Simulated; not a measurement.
Reaction (formal exchange of groups at the As–C bond): `CNC[AsH2]` + `NC[SiH3]` → `NC([SiH3])[AsH2]` + dimethylamine

Computed with an electronic-structure code on PBE0-D4/def2-TZVP structures; ΔE is electronic, products minus reactants. CBS: MP2 limit from def2 TZ/QZ plus the TZ coupled-cluster correction, frozen cores. Functionals use def2-TZVPP. For As outer-core shells are correlated without core-valence functions, which leaves a few kJ/mol of doubt a bond. Scalar relativity is left out up to krypton. One conformer a species, not always the lowest.

```csv
level,ΔE (eV)
r2SCAN-D4,-0.04
MP2/def2-TZVPP,-0.07
```

What does CCSD(T)/CBS give? (Estimate.)

Computed: -0.07 eV. The listed levels differ from it by 0.03, 0.00 eV.

Largest T1 diagnostic among the species: 0.011.

In def2-TZVPP, CCSD(T) changes the Hartree–Fock value by −0.06 eV (the triples alone add −0.01 eV) and MP2 changes it by −0.08 eV. The D4 term adds −0.06 eV with B3LYP and −0.03 eV with PBE0; it sums over pairs of atoms, weighted by their polarisabilities, and B3LYP, whose exchange is more repulsive, gets the larger term.

B3LYP here is the variant with VWN-RPA as its local correlation; programs differ in this.

CCSD(T)/CBS has its own doubt, a few kJ/mol and more with outer-core shells, so smaller differences from it don't rank the levels.

Wall-clock times of runs on species here (10 to 12 atoms): PBE0-D4/def2-TZVPP single point (4 runs), 1.8 to 4.1 s each on 2 to 4 threads; PBE0-D4/def2-TZVP vibrational analysis (2 runs), 67 to 81 s each on 2 threads. They ran on various Arm Neoverse and Intel Xeon processors (where recorded). Some hosts were shared, so the times are rough. The program was a development build.
